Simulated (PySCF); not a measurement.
Input for PySCF:
```python
from pyscf import gto, scf, dft

mol = gto.M(
    atom='''
O     1.143908   -0.508028    1.525917
C     0.761351   -0.215173    0.480819
O     1.779577    0.010549   -0.623972
C    -0.663184    0.098301   -0.097993
F    -0.926334    1.377105    0.076635
F    -0.649952   -0.162145   -1.410060
F    -1.556010   -0.650249    0.495057
H     2.703004   -0.268661   -0.400639
H     1.510780   -0.132673   -1.566562
''',
    basis='3-21g',
    charge=1,
    spin=0,
    verbose=4,
)

mf = dft.UKS(mol)
mf.xc = 'm062x'
mf.kernel()
```

Question: What is the computed Mulliken (on the basis functions themselves) charges in atom order (M062X/3-21G run with PySCF)?

Answer: O1 -0.27, C2 0.62, O3 -0.62, C4 0.96, F5 -0.24, F6 -0.27, F7 -0.23, H8 0.52, H9 0.52

Question: What total energy does M062X/3-21G give?

Answer: -523.947630 Ha

Question: Give the HOMO energy at the level M062X/3-21G.

Answer: -17.83 eV

Question: Give the number of basis functions at the level M062X/3-21G.

Answer: 67

Question: Roughly what does it cost on one core?

Answer: around 21 core-seconds (rough).
